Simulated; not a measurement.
The numbers below are computed, except where a source is named.
Q: Po70+, configuration [Ne] 3s2 3p2 (the NIST ground configuration). Code: a radial shooting solver on a logarithmic mesh with Libxc functionals. Model: Dirac Kohn-Sham, BLYP, spin-unpolarised, spherical densities, finite nucleus; open shells fill j = l - 1/2 first; Fermi nuclear charge, rms radius 5.5628 fm. Some entries of the table are withheld. Estimate them.

orbital  occ.  eigenvalue (eV)  r(max) (bohr)
1s1/2       2        -99308.79       0.009478
2s1/2       2        -22771.14        0.05517
2p1/2       2              (1)        0.04014
2p3/2       4              (2)        0.04794
3s1/2       2        -9210.692         0.1488
3p1/2       2        -9006.056            (3)
3p3/2       0        -8326.262            (4)

A: 
(1) 2p1/2 eigenvalue (eV): -22210.09
(2) 2p3/2 eigenvalue (eV): -19692.67
(3) 3p1/2 r(max) (bohr): 0.1375
(4) 3p3/2 r(max) (bohr): 0.1511

Timing: the run behind this took 0.04 s (wall time) on one thread (processor not recorded).
